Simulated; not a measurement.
`CC(C)(C)C[SiH3]` and `COC(C)(C)C` differ in one atom or group.

PBE0-D4/def2-TZVP geometries, multiplicity 1.

```json
{"property": "size of the dipole moment (ωB97M-V/def2-TZVPP) / D", "`CC(C)(C)C[SiH3]`": "0.94"}
{"property": "HOMO–LUMO gap (PBE0/def2-TZVPP) / eV", "`CC(C)(C)C[SiH3]`": "9.04"}
{"property": "HOMO energy (ωB97M-V/def2-TZVPP) / eV", "`CC(C)(C)C[SiH3]`": "-10.60"}
{"property": "HOMO energy (PBE/def2-TZVPP) / eV", "`CC(C)(C)C[SiH3]`": "-7.12"}
{"property": "LUMO energy (PBE0/def2-TZVPP) / eV", "`CC(C)(C)C[SiH3]`": "0.66"}
{"property": "LUMO energy (ωB97M-V/def2-TZVPP) / eV", "`CC(C)(C)C[SiH3]`": "2.14"}
```

**Question.** What does the change do to each property? (Best estimate.)

**Answer.** Computed: 
| property | `COC(C)(C)C` | shift |
| --- | --- | --- |
| size of the dipole moment (ωB97M-V/def2-TZVPP) / D | 1.21 | 0.27 |
| HOMO–LUMO gap (PBE0/def2-TZVPP) / eV | 8.36 | -0.68 |
| HOMO energy (ωB97M-V/def2-TZVPP) / eV | -9.66 | 0.94 |
| HOMO energy (PBE/def2-TZVPP) / eV | -5.66 | 1.46 |
| LUMO energy (PBE0/def2-TZVPP) / eV | 1.12 | 0.46 |
| LUMO energy (ωB97M-V/def2-TZVPP) / eV | 2.52 | 0.38 |

With PBE0 the HOMO rises by 1.13 eV and the LUMO rises by 0.46 eV, so the gap narrows by about 0.67 eV. PBE moves the HOMO by 1.46 eV and ωB97M-V by 0.94 eV. Dipoles are sizes alone; their direction can turn.

Positive LUMOs are unbound, so they and the gaps depend on the basis.

Wall-clock times of runs on species here (18 to 20 atoms): PBE0-D4/def2-TZVPP single point (2 runs), 2.1 to 4.3 s each; B97M-V/def2-TZVPP single point (2 runs), 3.1 to 7 s each; wB97M-V/def2-TZVPP single point (2 runs), 5.5 to 9 s each; PBE0-D4/def2-TZVP relaxation (2 runs), 8.6 to 15 s each. They ran on one NVIDIA H100 GPU, with 2 threads of AMD EPYC 7R13. The hosts and some GPUs were shared with other jobs. The program was a development build.
